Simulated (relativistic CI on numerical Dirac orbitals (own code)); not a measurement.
Radial parameters of Ac83+

Calculated at this level of theory: Dirac-Coulomb-Breit CI, KLI orbitals optimised for each configuration, model QED, unscaled Slater integrals (own radial code, finite nucleus).

Slater integrals F^k, G^k are unscaled and averaged over j, outside the closed core 1s2; ζ comes from projecting the Hamiltonian with its Breit term on Σ l·s of the shell.

- 2s2.2p2: F^2(2p,2p) = 1.752e+06, ζ(2p) = 1.8525e+07 cm⁻¹; <r>(2p) = 0.0527, <r^2>(2p) = 0.003419 (bohr units).
- 2s.2p3: F^2(2p,2p) = 1.7511e+06, G^1(2s,2p) = 1.9297e+06, ζ(2p) = 1.8501e+07 cm⁻¹; <r>(2s) = 0.0577, <r^2>(2s) = 0.003999, <r>(2p) = 0.05273, <r^2>(2p) = 0.003423 (bohr units).
- 2p4: F^2(2p,2p) = 1.7495e+06, ζ(2p) = 1.8479e+07 cm⁻¹; <r>(2p) = 0.05278, <r^2>(2p) = 0.003429 (bohr units).

Averages of the first 10 configurations, taken without configuration mixing, which lowers the lowest level and can move excited configurations by several eV; other configurations of the list can lie among them:

| Configuration | Parity | States | Average energy above the lowest level (eV) |
| --- | --- | --- | --- |
| 2s2.2p2 | even | 15 | 4562.3 |
| 2s.2p3 | odd | 40 | 7280.1 |
| 2p4 | even | 15 | 10078.2 |
| 2s2.2p.3s | odd | 12 | 18614.4 |
| 2p3.3s | odd | 40 | 24049.0 |
| 2s2.2p.3p | even | 36 | 19424.7 |
| 2p3.3p | even | 120 | 24841.9 |
| 2s2.2p.3d | odd | 60 | 20006.3 |
| 2p3.3d | odd | 200 | 25424.4 |
| 2s.2p2.3s | even | 60 | 21291.4 |

Run time: the run behind this took 0.63 s of wall time on one thread (processor not recorded).
